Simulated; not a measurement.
Reactions of C$_{2}$H$_{6}$F$_{2}$Si (`C[SiH](F)CF`).

Calculated with an electronic-structure code (gas phase, PBE0-D4/def2-TZVP geometries, no zero-point term in ΔE). CBS: MP2 limit from def2 TZ/QZ plus the TZ coupled-cluster correction, frozen cores. This one scheme is used for every species, atoms too. Functionals use def2-TZVPP. B3LYP here is the variant with VWN-RPA as its local correlation; programs differ in this. Open shells (•) are unrestricted, without spin–orbit coupling. Spin–orbit coupling would lower the free atoms: a little for F. Each species was taken in one conformer, which may not be the lowest.

```json
{"reaction": "`C[SiH](F)CF` + H₂O → `C[SiH](O)F` + `CF`", "CCSD(T)/CBS(def2) (kJ/mol)": "?"}
{"reaction": "`C[SiH](F)CF` + `O[SiH2]O` → `C[SiH](F)O[SiH2]O` + `CF`", "CCSD(T)/CBS(def2) (kJ/mol)": "-152"}
{"reaction": "`C[SiH](F)CF` → `CCF` + `F[SiH]`", "CCSD(T)/CBS(def2) (kJ/mol)": "?"}
{"reaction": "`C[SiH](F)CF` + HCl → `FC[SiH](F)Cl` + CH₄", "CCSD(T)/CBS(def2) (kJ/mol)": "-103"}
{"reaction": "`C[SiH](F)CF` → `FC[SiH2]F` + `[CH2]` (triplet)", "CCSD(T)/CBS(def2) (kJ/mol)": "490"}
{"reaction": "`C[SiH](F)CF` → `CF` + `C[Si]F`", "CCSD(T)/CBS(def2) (kJ/mol)": "180"}
{"reaction": "`C[SiH](F)CF` + `CNCS` → `CNCSC` + `FC[SiH2]F`", "CCSD(T)/CBS(def2) (kJ/mol)": "?"}
{"reaction": "`C[SiH](F)CF` + H₂S → `FC[SiH](F)S` + CH₄", "CCSD(T)/CBS(def2) (kJ/mol)": "-64"}
{"reaction": "`C[SiH](F)CF` → `[CH2][SiH](C)F`• + F•", "CCSD(T)/CBS(def2) (kJ/mol)": "449"}
{"reaction": "`C[SiH](F)CF` → `C[SiH2]F` + `[CH]F`", "CCSD(T)/CBS(def2) (kJ/mol)": "383"}
```

**Question.** Fill in the missing values. (Estimate.)

**Answer.** The program gave: `C[SiH](F)CF` + H₂O → `C[SiH](O)F` + `CF`: -129.0 kJ/mol; `C[SiH](F)CF` → `CCF` + `F[SiH]`: +221.6 kJ/mol; `C[SiH](F)CF` + `CNCS` → `CNCSC` + `FC[SiH2]F`: +51.7 kJ/mol.

Largest T1 diagnostic: 0.018, for `[CH]F`.

Wall-clock times of runs on species here (2 to 14 atoms): PBE0-D4/def2-TZVPP single point (21 runs), 0.2 to 5.5 s each on 2 to 4 threads, plus one NVIDIA H100 GPU for one of the runs; PBE0-D4/def2-TZVP vibrational analysis (17 runs), 0.8 s to 2.5 min each on 2 to 4 threads. They ran on various AMD EPYC and Arm Neoverse processors (where recorded). Some hosts and some GPUs were shared, so the times are rough. The program was a development build.
